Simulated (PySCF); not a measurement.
Input of a response calculation (the driver script's job line, then coordinates in Å):

```
{"job": {"kind": "uv", "xc": "CAM-B3LYP", "basis": "def2-SVPD", "ip": false, "nstates": 15}, "charge": 0, "multiplicity": 1}
Ga     0.800484     1.593000    -0.525302
H      1.513124     2.933101    -0.899124
N      1.609552    -0.031465    -0.818934
C      2.898847    -0.062971    -1.496731
Ga     0.862190    -1.618998    -0.269027
H      1.627610    -2.972172    -0.435396
N     -0.790607    -1.549723     0.534560
C     -1.417549    -2.794744     0.958337
Ga    -1.663047     0.036871     0.851268
H     -3.021189     0.071792     1.625093
N     -0.854986     1.584588     0.273784
C     -1.545747     2.850972     0.476607
H      2.802828    -0.169228    -2.593658
H      3.482314     0.857724    -1.320189
H      3.528063    -0.902825    -1.153492
H     -0.673860    -3.552766     1.261897
H     -2.085266    -2.647878     1.825205
H     -2.031467    -3.256752     0.162483
H     -0.841064     3.692517     0.598329
H     -2.177244     2.839177     1.382267
H     -2.209736     3.115759    -0.367545
```

Output (SCF cycles cut):

```
converged SCF energy = -6059.7175502240

Static polarisability (au): isotropic 141.154, principal 97.069 163.159 163.235

Singlet excitations
state   eV       nm        f      main configurations
  1   4.9057    252.7   0.00002   H-1->L 0.47, H->L+1 0.46
  2   5.3741    230.7   0.02736   H-1->L+2 0.70
  3   5.3743    230.7   0.01670   H->L+2 0.75
  4   5.4437    227.8   0.15678   H->L+1 0.35, H-1->L 0.34, H-1->L+2 0.09
  5   5.4466    227.6   0.16536   H->L 0.39, H-1->L+1 0.34
  6   5.6744    218.5   0.00037   H-1->L+1 0.47, H->L 0.41
  7   6.0749    204.1   0.00683   H->L+3 0.69, H-2->L 0.19
  8   6.0842    203.8   0.00551   H-1->L+3 0.68, H-2->L+1 0.19
  9   6.1573    201.4   0.01800   H->L+5 0.24, H-1->L+6 0.23, H-2->L+2 0.19
 10   6.3424    195.5   0.05739   H-3->L 0.48, H-4->L+1 0.40
 11   6.4418    192.5   0.00002   H->L+4 0.33, H->L+5 0.10, H-1->L+6 0.10
 12   6.4443    192.4   0.00002   H-1->L+4 0.33, H->L+6 0.10, H-1->L+5 0.10
 13   6.4963    190.9   0.00118   H-4->L+1 0.22, H-3->L 0.18, H->L+4 0.11
 14   6.5014    190.7   0.00082   H-4->L 0.21, H-3->L+1 0.21, H-1->L+4 0.10
 15   6.7348    184.1   0.00139   H-5->L 0.57, H-4->L+3 0.20

Triplet excitations (Tamm-Dancoff, eV): 4.7160 4.7214 4.7943 4.9070
```

Method: TDDFT CAM-B3LYP/def2-SVPD, vertical, gas phase, core orbitals frozen in the response (PySCF). Isolated species at its PBE0-D3(BJ)/def2-SVP geometry (one conformer only). Relativistic effects, spin–orbit coupling among them, are left out although an element past zinc is present.

Question: What is the gap between the lowest singlet and the lowest triplet?

Answer: 4.9057 − 4.7160 = 0.1897 eV (full response against Tamm–Dancoff).

Question: What share of the summed oscillator strength falls to the strongest level in this window?

Answer: States 4 and 5 at 228 nm: 0.3221 of 0.4577, or 70%.

Question: What is the polarisability anisotropy, √(½[(α1 − α2)² + (α2 − α3)² + (α3 − α1)²])?

Answer: 66.13 au.

Question: Which orbital energies lie behind H and L?

Answer: HOMO -7.78 eV and LUMO 0.36 eV, a gap of 8.13 eV; state 1 differs from that by -3.23 eV.

Question: How many basis functions and electrons does this run hold?

Answer: 330 basis functions for 144 electrons in 72 doubly occupied orbitals.

H and L stand for HOMO and LUMO.

Cost: the TDDFT CAM-B3LYP/def2-SVPD run behind this (21 atoms in its input) took 3.4 min on 2 threads of Intel Xeon Platinum 8259CL, with a peak memory of 2.8 GiB. The host was shared, so the time is rough.
